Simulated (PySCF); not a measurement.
## NMR parameters of (EtZn-mu-OH)2

(EtZn-mu-OH)2, C4H12O2Zn2, point group C1.

Cartesian coordinates in Å; atom numbers follow the order of the lines, from 1:
```xyz
20

Zn    1.249    0.351   -0.878
C     3.059    0.839   -1.469
C     4.097    0.917   -0.352
O    -0.439    1.166   -0.370
Zn   -1.519   -0.425   -0.068
C    -3.361   -0.920    0.405
C    -3.700   -0.793    1.888
O     0.195   -1.238   -0.486
H     3.005    1.804   -2.002
H     3.379    0.103   -2.227
H     3.831    1.667    0.412
H     5.100    1.189   -0.726
H     4.208   -0.045    0.177
H    -0.702    2.087   -0.382
H    -3.541   -1.955    0.065
H    -4.048   -0.293   -0.192
H    -3.561    0.236    2.260
H    -4.748   -1.070    2.107
H    -3.067   -1.442    2.516
H     0.422   -2.164   -0.579
```

GIAO calculations in PySCF on the PBE0-D3(BJ)/def2-SVP structure: isolated species, non-relativistic, equivalent atoms averaged; basis pcSseg-1 (pcSseg-2 on Zn).

**Question.** Give the isotropic shieldings (ppm) with B3LYP, PBE, PBE0.

**Answer.** 
```tsv
atoms	environment	B3LYP	PBE	PBE0
Zn1/Zn5	Zn bonded to C, 2 O	1596	1539	1618
O4/O8	oxygen bonded to 2 Zn, H	325.2	315.9	329.9
C3/C7	carbon bonded to C, 3 H	164.0	165.0	170.4
C2/C6	carbon bonded to C, Zn, 2 H	178.8	177.0	186.2
H11/H12/H13/H17/H18/H19	hydrogen on a carbon bonded to C	30.03	29.84	29.97
H14/H20	hydrogen on an oxygen bonded to 2 Zn	30.58	30.27	30.50
H9/H10/H15/H16	hydrogen on a carbon bonded to C, Zn	30.84	30.46	30.83
HOMO–LUMO gap (eV)	–	6.11	4.58	6.63
```

**Question.** And the chemical shifts, against references computed in the same way?

**Answer.** 
```tsv
atoms	nucleus, reference	B3LYP	PBE	PBE0
O4/O8	¹⁷O, H2O	8.8	18.7	4.6
C3/C7	¹³C, TMS	15.2	15.0	14.0
C2/C6	¹³C, TMS	0.4	3.0	-1.8
H11/H12/H13/H17/H18/H19	¹H, TMS	1.35	1.36	1.30
H14/H20	¹H, TMS	0.80	0.92	0.77
H9/H10/H15/H16	¹H, TMS	0.54	0.73	0.43
```

**Question.** Which part of the shielding of Zn1/Zn5 depends on the functional?

**Answer.** Diamagnetic: B3LYP 2527, PBE 2527, PBE0 2527 ppm; paramagnetic: B3LYP -930, PBE -988, PBE0 -909 ppm. The diamagnetic part, set mainly by inner electrons, hardly moves; the paramagnetic part goes with low-lying magnetically allowed excitations and carries the spread.

**Question.** What couplings does PBE/pcJ-1 (pcSseg-1 on Zn) (without the spin–dipole term) give?

**Answer.** ¹J(C3,H11) = 119.3, ¹J(C2,H9) = 119.0, ¹J(O4,H14) = -84.0, ¹J(C2,C3) = 28.8, ²J(H11,H12) = -12.4, ²J(H9,H10) = -12.3, ²J(C2,O4) = -5.0, ²J(C3,H9) = -3.7, ²J(C2,H11) = -2.6, ³J(O4,H20) = -14.7, ³J(H9,H11) = 8.8 Hz (averaged over equivalent pairs; isotopes ¹³C, ¹H, ¹⁷O).

Experimental scales use liquid or dissolved standards, which lie at an offset from isolated H2O (liquid H2O: subtract about 36 ppm).

Wall time of the runs with 20 atoms in the input: B3LYP/pcSseg-1 Zn:pcSseg-2 NMR shielding, 44 s; PBE/pcJ-1 Zn:pcSseg-1 indirect spin-spin coupling, 52 s; PBE/pcSseg-1 Zn:pcSseg-2 NMR shielding, 58 s; PBE0/pcSseg-1 Zn:pcSseg-2 NMR shielding, 60 s. They ran on 2 threads of AMD EPYC 7R43. This isn't a like-for-like benchmark. The hosts were shared, so the times are rough.
